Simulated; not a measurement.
Worked example: Si2H3Cl3 + CHBrF → Si2H3Cl2 + CHBrClF

Species: Si2H3Cl3 `Cl[SiH2][SiH](Cl)Cl`, singlet; CHBrF `F[CH]Br`, doublet; Si2H3Cl2 `Cl[SiH][SiH2]Cl`, doublet; CHBrClF (bromochlorofluoromethane) `FC(Cl)Br`, singlet. A radical takes Cl: the energy is the difference in strength between the Si–Cl bond broken and the C–Cl bond made.

Shapes, held fixed at every level: PBE0-D4/def2-TZVP. Flexible molecules stand in one conformer, not always the lowest. Programs: an electronic-structure code. The zero-point and thermal change to 298 K, harmonic and unscaled (PBE0-D4/def2-TZVP), is +2.0 kJ/mol.

At CCSD(T)/def2-TZVPP; 1 Eh = 2625.50 kJ/mol:

| species | energy (Eh) |
| --- | --- |
| Si2H3Cl3 | -1959.242521 |
| CHBrF | -2711.003960 |
| Si2H3Cl2 | -1499.409602 |
| CHBrClF | -3170.795606 |

Q: Work out ΔH(298 K) of the reaction at this level.

A: 
1. Products less reactants: (-1499.409602) + (-3170.795606) − [(-1959.242521) + (-2711.003960)] = 0.041273 Eh = +108.4 kJ/mol.
2. With the thermal change: +108.4 + (+2.0) = +110.4 kJ/mol.

Other levels give +87.2 (SPW92/def2-TZVPP) to +141.8 kJ/mol (HF/def2-TZVPP). No measured value is set beside it here. Open shells run unrestricted. Relativity is left out for Br. Outer-core shells of Br are correlated, in sets that cover them unevenly.

Timing: 24 timed runs behind this (inputs of 4 to 8 atoms) took 0.8 to 85 s of wall time each (median 3.5 s), on 2 to 4 threads of Intel Xeon Platinum 8581C (where recorded). Some hosts were shared with other jobs. The program was a development build.
